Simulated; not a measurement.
Values are calculated unless marked as measured or tabulated.
All-electron atom: Cf20+ in [Xe] 4f14 5d10. Level of theory: scalar-relativistic Kohn-Sham, PBE, spin-polarised, spherical densities, finite nucleus; Fermi nuclear charge, rms radius 5.84 fm (estimated from 0.836 A^(1/3) + 0.57 fm) (a radial shooting solver on a logarithmic mesh with Libxc functionals).

Unscreened Slater integrals over Kohn-Sham orbitals (cm^-1). They are taken over the spin-up orbitals. Empty in this configuration: 6s.

integral,value
"F0(5d,5d)",274620
"F2(5d,5d)",146430
"F4(5d,5d)",100980
"F0(5d,5p)",288300
"F2(5d,5p)",152650
"G1(5d,5p)",191720
"G3(5d,5p)",122010
"F0(5d,5s)",300450
"G2(5d,5s)",136310
"F0(5d,4f)",344180
"F2(5d,4f)",99725
"F4(5d,4f)",49725
"G1(5d,4f)",28185
"G3(5d,4f)",30169
"G5(5d,4f)",25471
"F0(5d,6s)",212690
"G2(5d,6s)",36964
"F0(5p,5p)",305130
"F2(5p,5p)",164830
"F0(5p,5s)",320500
"G1(5p,5s)",210990
"F0(5p,4f)",374460
"F2(5p,4f)",119660
"G2(5p,4f)",36032
"G4(5p,4f)",33650
"F0(5p,6s)",217900
"G1(5p,6s)",23219
"F0(5s,5s)",339800
"F0(5s,4f)",408600
"G3(5s,4f)",47137
"F0(5s,6s)",222680
"G0(5s,6s)",14564
"F0(4f,4f)",635210
"F2(4f,4f)",330810
"F4(4f,4f)",214410
"F6(4f,4f)",156390
"F0(4f,6s)",242600
"G3(4f,6s)",11240
"F0(6s,6s)",185810

Cost: the calculation behind this needed 0.31 s of wall time on one thread (processor not recorded).
